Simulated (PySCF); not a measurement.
# A series of related molecules

Level of theory: TDA CAM-B3LYP/def2-TZVP excited states, vertical, gas phase in PySCF 2.14.0. Geometry: PBE0-D3(BJ)/def2-SVP.

Each molecule in one low-energy conformer. The parent is C1=C[C@H]2C=C[C@@H]1C2.

(1) How does the vertical S1–T1 gap change along this series?
- C1=C[C@H]2C=C[C@@H]1C2 (base)
- C#CC1=C[C@H]2C=C[C@@H]1C2 (H replaced by ethynyl)
- FC1=C[C@@H]2C=C[C@H]1C2 (H replaced by F)

## Answers

(1) 
```
                 molecule  S1 (eV)    S1 from  f(S1)  T1 (eV)    T1 from  S1 − T1 (eV)  S0–T1 spin-orbit coupling (cm⁻¹)  S1–T1 spin-orbit coupling (cm⁻¹)
   C1=C[C@H]2C=C[C@@H]1C2     5.38  HOMO→LUMO  0.000     3.52  HOMO→LUMO          1.86                              1.77                              0.00
C#CC1=C[C@H]2C=C[C@@H]1C2     4.82  HOMO→LUMO  0.057     2.93  HOMO→LUMO          1.89                              1.30                              3.28
  FC1=C[C@@H]2C=C[C@H]1C2     5.37  HOMO→LUMO  0.000     3.55  HOMO→LUMO          1.82                              2.16                              2.62
```
The vertical S1–T1 gap is lowest for FC1=C[C@@H]2C=C[C@H]1C2 and highest for C#CC1=C[C@H]2C=C[C@@H]1C2.

Timing: 3 timed runs behind this (inputs of 15 to 17 atoms) took 40 to 82 s of wall time each, on one thread of Arm Neoverse V2 or Intel Xeon 6975P-C. The hosts were shared with other jobs.
